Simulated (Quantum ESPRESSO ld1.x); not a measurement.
The aim is neutral curium in [Rn] 5f7 6d1 7s2. What will ld1.x (Quantum ESPRESSO 7.5) do with this input?

```
 &input
    zed=96.0,
    iswitch=1,
    rel=1,
    lsd=1,
    dft='PZ',
    config='[Rn] 5f7 6d1 7s2',
    verbosity='high',
    rmax=1000.0,
    prefix='ld1',
    max_out_wfc=37,
    file_charge='ld1.rho',
 /
```

Answer. Harmless. The energy moves by less than 1e-5 hartree against the default mesh (-31210.639 hartree).

Output (excerpt):

```
     Program LD1 v.7.5 starts

     --------------------------- All-electron run ----------------------------

     scalar relativistic calculation

     atomic number is 96.00
     dft =PZ   lsd =1 sic =0 latt =0  beta=0.20 tr2=1.0E-14
     Exchange-correlation= PZ
                           (   1   1   0   0   0   0   0)
     mesh =2435 r(mesh) = 999.89653 a.u. xmin = -8.00 dx = 0.00800
     1 Ry =  13.60569312 eV, c = 137.03599908

     n l     nl                  e(Ry)          e(Ha)          e(eV)
     1 0     1S 1( 1.00)   -9473.283281083   -4736.641640542-128890.5851896
     2 0     2S 1( 1.00)   -1800.915566300    -900.457783150 -24502.7045355
     2 1     2P 1( 3.00)   -1471.402863117    -735.701431558 -20019.4558159
     3 0     3S 1( 1.00)    -461.073879681    -230.536939840  -6273.2297140
     3 1     3P 1( 3.00)    -370.631611643    -185.315805822  -5042.6999697
     4 0     4S 1( 1.00)    -120.520314194     -60.260157097  -1639.7624100
     4 1     4P 1( 3.00)     -91.052097934     -45.526048967  -1238.8269027
     3 2     3D 1( 5.00)    -297.645690843    -148.822845422  -4049.6759290
     5 0     5S 1( 1.00)     -27.562937328     -13.781468664   -375.0128668
     5 1     5P 1( 3.00)     -18.248439272      -9.124219636   -248.2826647
     4 2     4D 1( 5.00)     -63.324945044     -31.662472522   -861.5797693
     6 0     6S 1( 1.00)      -4.224406324      -2.112203162    -57.4759761
     5 2     5D 1( 5.00)      -8.978505600      -4.489252800   -122.1587919
     4 3     4F 1( 7.00)     -34.568967383     -17.284483691   -470.3347618
     6 1     6P 1( 3.00)      -1.986692566      -0.993346283    -27.0303294
     5 3     5F 1( 7.00)      -0.598462277      -0.299231138     -8.1424941
     6 2     6D 1( 1.00)      -0.189083720      -0.094541860     -2.5726151
     7 0     7S 1( 1.00)      -0.363829257      -0.181914628     -4.9501492
     1 0     1S 2( 1.00)   -9473.283392317   -4736.641696158-128890.5867030
     2 0     2S 2( 1.00)   -1800.911198934    -900.455599467 -24502.6451145
     2 1     2P 2( 3.00)   -1471.398815272    -735.699407636 -20019.4007421
     3 0     3S 2( 1.00)    -461.015182359    -230.507591179  -6272.4310962
     3 1     3P 2( 3.00)    -370.570505480    -185.285252740  -5041.8685780
     4 0     4S 2( 1.00)    -120.476263528     -60.238131764  -1639.1630702
     4 1     4P 2( 3.00)     -91.011271541     -45.505635771  -1238.2714313
     3 2     3D 2( 5.00)    -297.595810546    -148.797905273  -4048.9972730
     5 0     5S 2( 1.00)     -27.372047058     -13.686023529   -372.4156724
     5 1     5P 2( 3.00)     -18.010543293      -9.005271647   -245.0459250
     4 2     4D 2( 5.00)     -63.280045232     -31.640022616   -860.9688762
     6 0     6S 2( 1.00)      -3.960144458      -1.980072229    -53.8805102
     5 2     5D 2( 5.00)      -8.701135669      -4.350567834   -118.3849817
     4 3     4F 2( 7.00)     -34.506621304     -17.253310652   -469.4865002
     6 1     6P 2( 3.00)      -1.782942394      -0.891471197    -24.2581671
     5 3     5F 2( 0.00)      -0.326064737      -0.163032369     -4.4363368
     6 2     6D 2( 0.00)      -0.108096304      -0.054048152     -1.4707251
     7 0     7S 2( 1.00)      -0.312958906      -0.156479453     -4.2580228

     final scf error:  9.2E-15 reached in  28 iterations

     Etot =  -62421.277471 Ry,  -31210.638736 Ha, -849284.745618 eV
     Total magnetization:    8.00 Bohr mag.

     Ekin =   74968.775151 Ry,   37484.387575 Ha, 1020002.148505 eV
     Encl = -159466.915983 Ry,  -79733.457992 Ha,-2169657.922139 eV
     Eh   =   23067.255378 Ry,   11533.627689 Ha,  313845.997866 eV
     Exc  =    -990.392017 Ry,    -495.196008 Ha,  -13474.969850 eV
```

Run on one thread of a shared host, so times are rough (Intel(R) Xeon(R) Processor @ 2.60GHz): 1.1 s of CPU time, 1.1 s wall, 28 iterations on 2435 mesh points.
